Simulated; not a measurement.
The numbers below are computed, except where a source is named.
Species: Am+. Configuration: [Rn] 5f7 6f1 (not the ground configuration).

Level of theory: scalar-relativistic Kohn-Sham, r2SCAN, spin-polarised, spherical densities, finite nucleus; open shells are filled with parallel spins first (spin-orbit coupling, left out, can overturn this in heavy ions); meta-GGA in the generalised Kohn-Sham scheme; Fermi nuclear charge, rms radius 5.9048 fm (a radial shooting solver on a logarithmic mesh with Libxc functionals).

Energy parts (eV):
total: -826394.81
kinetic: 984066.69
electron-nucleus: -2102309.86
Hartree: 305472.08
exchange-correlation: -13623.71

Orbitals (lengths in bohr, moments of r in powers of bohr; <r^-3> diverges for s and p1/2; r(max) is where P^2 peaks):
orbital  occ.  eigenvalue (eV)      <r^2>    r(max)       <r^4>   <r^-3>
1s down     1        -125547.3  0.0002390  0.007661   1.651e-07        -
1s up       1        -125547.3  0.0002390  0.007661   1.651e-07        -
2s down     1        -23811.56   0.003553   0.04594  0.00002223        -
2s up       1        -23811.54   0.003553   0.04594  0.00002223        -
2p down     3        -19564.70   0.003232   0.03961  0.00002091    54530
2p up       3        -19564.69   0.003232   0.03961  0.00002091    54530
3s up       1        -6096.269    0.02273    0.1302   0.0007809        -
3s down     1        -6095.220    0.02273    0.1302   0.0007807        -
3p up       3        -4922.423    0.02469    0.1338   0.0009552    13420
3p down     3        -4921.325    0.02469    0.1338   0.0009550    13430
3d up       5        -3948.608    0.02065    0.1097   0.0007425     1443
3d down     5        -3947.778    0.02064    0.1096   0.0007422     1444
4s up       1        -1597.117     0.1042    0.2896     0.01549        -
4s down     1        -1596.626     0.1042    0.2896     0.01550        -
4p up       3        -1212.766     0.1224    0.3107     0.02180     3592
4p down     3        -1212.454     0.1224    0.3108     0.02181     3589
4d up       5        -840.6345     0.1332    0.3136     0.02722    354.9
4d down     5        -840.2458     0.1332    0.3137     0.02719    354.5
4f up       7        -453.4418     0.1302    0.2713     0.02991    80.22
4f down     7        -452.5838     0.1300    0.2715     0.02977    80.17
5s up       1        -367.7093     0.4428    0.5989      0.2743        -
5s down     1        -364.7341     0.4391    0.5971      0.2695        -
5p up       3        -248.1321     0.5645    0.6662      0.4543    861.7
5p down     3        -243.9084     0.5589    0.6636      0.4458    877.1
5d up       5        -124.9594     0.7769    0.7483      0.9123    70.56
5d down     5        -119.6598     0.7708    0.7447      0.9046    72.01
6s up       1         -63.5717      2.144     1.268       6.605        -
6s down     1         -58.9827      2.237     1.279       7.282        -
6p up       3         -34.7924      3.295     1.522       16.16    138.1
6p down     3         -31.6336      3.484     1.545       18.22    125.6
5f up       7         -14.0380      2.074    0.9559       9.587    7.453
6f up       1          -2.4385      88.00     8.038       11200  0.04199

The highest occupied level is 6f up at -2.439 eV. The electron density at the nucleus is 8.749e+06 e/bohr^3 (large components only). The spin density at the nucleus is -9.4 e/bohr^3 (1s 0.1, 2s -1.4, 3s -30.7, 4s 39.5, 5s -130.1, 6s 113.2).

Empty levels of this run are not shown, since the potential may be unsettled where no density lies.

Cost: the run behind this took 0.56 s (wall time) on one thread (processor not recorded).
